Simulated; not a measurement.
Values are calculated unless marked as measured or tabulated.
Task: These are the eigenvalues of the occupied orbitals of an atom or ion with whole-number occupations (eV). Level of theory: Dirac Kohn-Sham, PBE, spin-unpolarised, spherical densities, finite nucleus; Fermi nuclear charge, rms radius of each element as measured or else 0.836 A^(1/3) + 0.57 fm (a radial shooting solver on a logarithmic mesh with Libxc functionals).

| orbital | eigenvalue |
|---|---|
| 1s1/2 | -161092.1 |
| 2s1/2 | -31752.56 |
| 2p1/2 | -30832.06 |
| 2p3/2 | -23260.60 |
| 3s1/2 | -8354.327 |
| 3p1/2 | -7915.773 |
| 3p3/2 | -6112.414 |
| 3d3/2 | -5424.834 |
| 3d5/2 | -5092.919 |
| 4s1/2 | -2302.185 |
| 4p1/2 | -2093.183 |
| 4p3/2 | -1593.071 |
| 4d3/2 | -1265.440 |
| 4d5/2 | -1179.534 |
| 4f5/2 | -748.0634 |
| 4f7/2 | -723.5314 |
| 5s1/2 | -564.0488 |
| 5p1/2 | -474.6085 |
| 5p3/2 | -339.4901 |
| 5d3/2 | -208.9262 |
| 5d5/2 | -189.2382 |
| 6s1/2 | -100.1218 |
| 6p1/2 | -71.6804 |
| 6p3/2 | -48.9008 |
| 5f5/2 | -41.9173 |
| 5f7/2 | -38.5814 |
| 7s1/2 | -20.4438 |
| 6d3/2 | -19.2548 |

Which element is it, and in what charge state? The configuration may be excited. Open shells, if any, fill j = l - 1/2 first.

Result: Z = 105, dubnium, charge +2: Db2+ in [Rn] 5f14 6d2 7s1. The list shows which subshells hold electrons but not how many an open one holds; the 1s level, -5920 hartree, gives Z - s = 108.8 by -(Z - s)^2/2, which with screening and relativity narrows Z to a few neighbours, and the depths of the outer levels then fix element, charge and occupations together.

Timing: the run behind this needed 0.23 s on one thread (processor not recorded).
